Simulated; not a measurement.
Input file for the program: R-B3LYP/def2-TZVPP on BFH4O (SMILES BF.O), atoms moved off the minimum.

Input:
```yaml
crystal:
  periodic: [false, false, false]
  atoms:
    - {symbol: B, position_ang: [-0.70027447, 0.24147665, 0.19905900]}
    - {symbol: H, position_ang: [-0.90771237, 0.39391987, 1.28824952]}
    - {symbol: H, position_ang: [-1.51884284, -0.18925353, -0.57485153]}
    - {symbol: F, position_ang: [0.17724936, 1.16609819, -0.38289599]}
    - {symbol: O, position_ang: [0.32707627, -1.15682984, 0.20735873]}
    - {symbol: H, position_ang: [1.08844539, -0.97233151, 0.76571436]}
    - {symbol: H, position_ang: [0.66105335, -1.39765052, -0.64360572]}
basis:
  gaussian:
    orbitals: def2-TZVPP
hamiltonian:
  xc: {name: B3LYP}
scf: {lower_state_search: off}
output: {forces: true}
```

**Question.** Predict the final total energy.

**Answer.** -202.4628 hartree.
